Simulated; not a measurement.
Reaction (hydrogenolysis of a C–F bond): `FC1(F)O[SiH2][SiH2]1` + H₂ → `FC1O[SiH2][SiH2]1` + H–F

Gas-phase electronic energies from the program, PBE0-D4/def2-TZVP geometries. CBS: MP2 limit from def2 TZ/QZ plus the TZ coupled-cluster correction, frozen cores. This one scheme is used for every species.

`FC1(F)O[SiH2][SiH2]1`:

```xyz
10

F     1.505   -0.732   -1.543
C     1.115   -0.246   -0.342
F     2.214   -0.282    0.447
O     0.718    1.067   -0.498
Si   -0.883    1.186    0.048
Si   -0.495   -1.072    0.418
H    -1.781    1.630   -1.046
H    -0.984    2.133    1.185
H    -0.303   -1.588    1.795
H    -1.107   -2.096   -0.463
```

H₂:

Z-matrix (Å, degrees):
```
H
H 1 0.746
```

`FC1O[SiH2][SiH2]1`:

Z-matrix (Å, degrees):
```
C
O 1 1.403
F 1 1.383 2 109.2
Si 1 1.949 2 100.5 3 116.4
H 1 1.093 2 109.2 3 -116.2
Si 2 1.690 1 107.1 3 -101.4
H 4 1.484 1 116.1 2 -131.7
H 4 1.487 1 112.3 2 99.8
H 6 1.485 2 110.2 1 -132.2
H 6 1.486 2 112.8 1 106.3
```

H–F:

Cartesian coordinates in Å:
```
F -0.212 -0.045 -0.405
H 0.212 0.045 0.405
```

```
             level  ΔE (kJ/mol)
    MP2/def2-QZVPP        -53.2
SCS-MP2/def2-QZVPP        -52.0
```

(1) What does CCSD(T)/CBS give? (An estimate is asked.)

Largest T1 diagnostic among the species: 0.014.

Answers

(1) Computed: -50.1 kJ/mol. The listed levels differ from it by -3.1, -1.9 kJ/mol.

From PBE to PBE0 (25 % exact exchange), in def2-TZVPP and without D4, ΔE moves by −5.4 kJ/mol.

CCSD(T)/CBS has its own doubt, a few kJ/mol and more with outer-core shells, so smaller differences from it don't rank the levels.

Wall-clock times of runs on species here (2 to 10 atoms): CCSD(T)/def2-QZVPP single point (2 runs), 0.15 to 0.75 s each on 2 threads; PBE0-D4/def2-TZVPP single point (4 runs), 0.05 to 3.8 s each on 2 to 4 threads; PBE0-D4/def2-TZVP relaxation (4 runs), 0.15 to 40 s each on 2 to 4 threads; CCSD(T)/def2-TZVPP single point (4 runs), 0.1 s to 5 min each on 2 to 4 threads. They ran on Arm Neoverse V1 or Arm Neoverse V2 (where recorded). Some hosts were shared, and the program was a development build.
